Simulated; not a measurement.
Charge is removed step by step from the 2s down level of Pa3+, starting from [He] 2s(up 1, down 1) 2p6 3s2 3p6 3d10 4s2 4p6 4d10 4f14 5s2 5p6 5d10 5f2 6s2 6p6. Calculated with a radial shooting solver on a logarithmic mesh with Libxc functionals: scalar-relativistic Kohn-Sham, r2SCAN, spin-polarised, spherical densities, finite nucleus; open shells are filled with parallel spins first (spin-orbit coupling, left out, can overturn this in heavy ions); meta-GGA in the generalised Kohn-Sham scheme; Fermi nuclear charge, rms radius 5.6995 fm.

\begin{tabular}{lrrr}
removed (e) & E - E(0) (eV) & eigenvalue (eV) & E minus straight line (eV) \\ \hline
0 & 0.000 & -21102 & 0.000 \\
0.125 & 2634.6 & -21135 & -14.256 \\
0.25 & 5273.3 & -21167 & -24.402 \\
0.375 & 7916.1 & -21199 & -30.456 \\
0.5 & 10563.0 & -21231 & -32.436 \\
0.625 & 13213.9 & -21263 & -30.361 \\
0.75 & 15868.9 & -21295 & -24.251 \\
0.875 & 18527.9 & -21326 & -14.125 \\
1 & 21191 & -21357 & 0.000 \\
\end{tabular}

Removing the whole electron costs 21191 eV by Delta-SCF, against 21102 eV from minus the eigenvalue at the starting occupation. Slater's transition state (half an electron removed) gives 21231 eV. Integrating minus the eigenvalue over the occupation (Janak's theorem) gives 21231 eV. In this scalar-relativistic scheme the density is built from large components alone, so the theorem holds only approximately. The mean slope of the eigenvalue, de/dn, is 255 eV per electron.

Timing: 9 timed runs behind this took 0.37 to 0.4 s of wall time each (median 0.38 s), on one thread (processor not recorded).
